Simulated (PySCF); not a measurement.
## NMR problem set

- PBE0/pcSseg-1 with gauge-including orbitals
- GFN2-xTB geometry
- program: PySCF
- no solvent model, fast rotation and ring inversion assumed for equivalent nuclei, one computed conformer, non-relativistic Hamiltonian

Referencing at the same level of theory: 1H (σref 31.72), 13C (σref 186.93) vs TMS. Splittings of carbon signals by F and P are missing where no couplings were computed. Where no couplings were computed, multiplicities follow the n + 1 count of equivalent neighbours, and m marks all less simple cases (inequivalent or close neighbours, rings, F or P nearby). Shifts are as computed. Against solution values, carbons near 30 ppm lie about +3 ppm off and those near 130 ppm about +5 ppm. Of 1211 compounds with measured shifts, 218 miss one by over three times the rms of a fit or turn the order of signals round; such compounds aren't used in these exercises. OH and NH positions are gas-phase values without hydrogen bonding to other molecules.

(1) C4H3F5O. 1H NMR (400 MHz, computed): δ 4.94 (m, 1H), 1.72 (m, 1H), 1.65 (m, 1H). 13C{1H} NMR (computed): δ 131.3 (C), 103.3 (C), 76.0 (CH), 20.8 (CH2). What is it?

(2) C6H7NO2Si. 1H NMR (400 MHz, computed): δ 7.61 (m, 1H), 6.45 (m, 1H), 5.55 (m, 1H), 4.82 (br s, 1H), 4.72 (m, 1H), 4.66 (br s, 1H), 0.94 (br s, 1H). 13C{1H} NMR (computed): δ 162.0 (C), 157.8 (CH), 136.3 (CH), 125.6 (C), 98.4 (CH2), 73.0 (CH). Give a structure.

(3) C7H9NO. 1H NMR (400 MHz, computed): δ 2.98 (m, 1H), 2.88 (m, 1H), 2.46 (m, 1H), 2.30 (m, 1H), 2.15 (m, 1H), 2.11 (m, 1H), 2.00 (m, 1H), 1.68 (m, 1H), 1.52 (m, 1H). 13C{1H} NMR (computed): δ 126.6, 50.5, 47.1, 33.1, 25.5, 24.2, 23.3. Identify the compound.

## Answers

(1) SMILES F[C@@H]1C[C@]1(F)OC(F)(F)F. Rings plus π bonds: 1 (1 ring in the answer). 4 carbon signals for 4 carbons: no two carbons are equivalent. Carbon types of the structure: 2 × C, 1 × CH, 1 × CH2, which accounts for all hydrogens. δC 131.3: CF3 carbon; 4 electronegative neighbours deshield it. δC 103.3, 76.0, 20.8: three-membered-ring carbon. δH 4.94, 1.72, 1.65: hydrogen on a three-membered-ring carbon.

This is the structure that produced the data.

(2) SMILES C=C1O[Si@@H](C#N)C=C[C@@H]1O. The formula gives 5 degrees of unsaturation (1 ring in the answer). 6 carbon signals for 6 carbons: no two carbons are equivalent. Carbon types of the structure: 2 × C, 3 × CH, 1 × CH2, leaving 2 H on heteroatoms. δC 162.0: alkene carbon bearing oxygen; an sp2 carbon further deshielded by the attached heteroatom. δC 157.8, 136.3: alkene CH; as expected for a trigonal carbon in a double bond. δC 98.4: β carbon of an enol-ether or enamine type C=C; the O or N lone pair pushes π density onto this β carbon and shields it. δC 73.0: allylic sp3 CH bonded to O; deshielded by the electronegative neighbour.

This is the structure that produced the data.

(3) `C1C[C@@H](C#N)C[C@H]2[C@@H]1O2`. Rings plus π bonds: 4 (2 rings in the answer). 7 carbon signals for 7 carbons: no two carbons are equivalent. Carbon types of the structure: 1 × C, 3 × CH, 3 × CH2, which accounts for all hydrogens. δC 126.6: nitrile carbon; typical of a nitrile. δC 50.5, 47.1: epoxide ring carbon; the inductive effect lowers its shielding. δC 23.3: sp3 CH α to a nitrile; aliphatic region, no heteroatom directly attached. δH 2.98, 2.88: hydrogen on an epoxide ring carbon; its carbon carries O, hence the downfield position.

The shifts were computed for this structure.

Cost: 3 timed runs behind this (PBE0/pcSseg-1 NMR shielding; inputs of 13 to 18 atoms) took 28 to 42 s of wall time each, on one thread of Intel Xeon 6975P-C (where recorded). Some hosts were shared, so the times are rough.
